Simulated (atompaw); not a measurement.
At PAW (atompaw): all-electron and pseudo phase curves

```
Element                 : astatine
Generator               : atompaw 4.2.0.5
Type                    : PAW
Functional              : PBEsol
Relativity              : scalar-relativistic
Frozen core             : [Kr] 4d10 4f14
Valence charge          : 25
Reference configuration : 5s2 5p6 5d10 6s2 6p5
Partial waves           : 5s (bound): rc 1.15 bohr; 6s (bound): rc 1.50 bohr; 5p (bound): rc 1.25 bohr; 6p (bound): rc 1.50 bohr; 5d (bound): rc 1.20 bohr; 5d channel at -0.5 Ry: rc 1.50 bohr
Local potential         : bessel scheme, radius 1.30 bohr
Core correction         : smooth core density matched at 1.25 bohr
Augmentation charge     : besselshape compensation charge, radius 1.45 bohr; PAW radius 1.50 bohr; waves and projectors: custom rrkj gramschmidtortho
```

The phase is arctan(r·u′/u) with u = r·R(r), unwrapped; energies in Ry, scanned from -16 to 5 Ry. A pole is an energy at which the radial function vanishes at the test radius. The pseudo phase is shifted by a multiple of π to meet the all-electron one at the reference energy, and phase errors are pseudo minus all-electron; the curves can meet again beyond the range given. Levels narrower than the energy grid can be missing from the lists of poles.

| channel | radius (bohr) | reference energy (Ry) | poles, all-electron | poles, pseudo | unbroken range about the reference energy with phases within 0.05 rad | phase error 1 Ry above the reference energy (rad) |
| --- | --- | --- | --- | --- | --- | --- |
| s | 1.50 | -1.43 | -13.32 | -13.32 | the whole range | -0.004 |
| p | 1.50 | -0.49 | -7.66 | -7.66 | below 3.9 | -0.000 |
| d | 1.50 | -2.91 | -0.62 | -0.62 | the whole range | -0.000 |

Phases in the s channel:

```
E (Ry)  all-electron  pseudo
-16.00         1.311   1.308
-15.04         1.228   1.223
-14.08        -0.083  -0.098
-13.12        -1.615  -1.616
-12.16        -1.705  -1.707
-11.20        -1.743  -1.746
-10.24        -1.770  -1.773
 -9.28        -1.794  -1.797
 -8.32        -1.819  -1.822
 -7.36        -1.846  -1.849
 -6.40        -1.879  -1.882
 -5.44        -1.920  -1.923
 -4.48        -1.975  -1.978
 -3.52        -2.054  -2.056
 -2.56        -2.175  -2.176
 -1.60        -2.379  -2.379
 -0.64        -2.752  -2.754
  0.32        -3.337  -3.353
  1.28        -3.869  -3.898
  2.24        -4.179  -4.212
  3.20        -4.352  -4.386
  4.16        -4.457  -4.494
```

Timing: the atompaw run behind this needed 19 s (wall time) on one thread (processor not recorded).
